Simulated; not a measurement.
Trial structure: C2H11NSi2 (intended: SMILES C[C@H](N)[SiH2][SiH3]), every atom displaced at random, sigma 0.10 A.

```xyz
16

C     -1.9530     0.9973     0.6459
C     -0.7662     0.7016    -0.2445
N     -0.7295     0.3685    -1.6169
Si     0.4136    -0.5933     0.9781
Si     2.3876    -0.9081    -0.1876
H     -2.6051    -0.0079     0.7197
H     -1.6250     1.2323     1.7397
H     -2.5874     1.7900     0.2178
H      0.1223     1.8439     0.0162
H     -1.5030    -0.7041    -1.5308
H     -0.0056     0.1287    -2.1953
H     -0.2958    -1.9479     0.7580
H      0.6270    -0.2582     2.2131
H      2.1901    -1.2650    -1.7368
H      3.1287    -1.7023     0.5363
H      3.2012     0.3244    -0.3128
```
Charge 0, spin multiplicity 1.

Problem. Where does a relaxation with PBE0/def2-TZVP, restricted take it?

Solution. After 15 energy evaluations the energy has fallen by 109.7 kcal/mol and the intended bonds are there. Against the start: Newly counted as bonds: C2–H9 (1.47 → 1.10 Å), N3–H10 (1.33 → 1.01 Å). The end point (C1): minimum.

Final geometry:
```xyz
16

C     -1.9601     0.9714     0.6367
C     -0.6577     0.7079    -0.1034
N     -0.9561     0.3155    -1.4838
Si     0.4207    -0.5723     0.8151
Si     2.4906    -0.8829    -0.2420
H     -2.5543     0.0563     0.7271
H     -1.7781     1.3479     1.6457
H     -2.5594     1.7049     0.0904
H     -0.0984     1.6495    -0.1519
H     -1.4585    -0.5655    -1.5008
H     -0.1099     0.1820    -2.0244
H     -0.3186    -1.8705     0.8098
H      0.6690    -0.1958     2.2395
H      2.3063    -1.1799    -1.6914
H      3.2395    -2.0146     0.3676
H      3.3249     0.3460    -0.1342
```

Bonds are judged by distance (1.2 times the sum of covalent radii, 1.32 for bridging hydrogen, 1.5 where pieces are held stiffly; atoms across a flat four-ring of two O, N, S or halogen bridges, and doubly bridged s-block atoms, are not joined).
